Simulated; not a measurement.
Question: Ionisation ladder of protactinium, from Pa LXXXIX to Pa XCI. Each ion is in the ground configuration listed by NIST, and IE = E(next ion) - E(this ion), with E = 0 for the bare nucleus. Method: non-relativistic Kohn-Sham, PBE, spin-polarised, spherical densities, point nucleus; open shells are filled with parallel spins first (spin-orbit coupling, left out, can overturn this in heavy ions); relativity is left out, which matters for an element this heavy; computed with a radial shooting solver on a logarithmic mesh with Libxc functionals.

species    configuration  IE, Delta-SCF (eV)  <r> HOMO (bohr)
Pa LXXXIX       [He] 2s1                   ?           0.0668
Pa XC               [He]              111109           0.0166
Pa XCI               1s1              112653           0.0165

Estimate the withheld Delta-SCF values.

Answer: Pa LXXXIX: 27196 eV (NIST 31972).

Time and hardware: 3 timed runs behind this took 0.04 s of wall time each, on one thread (processor not recorded).
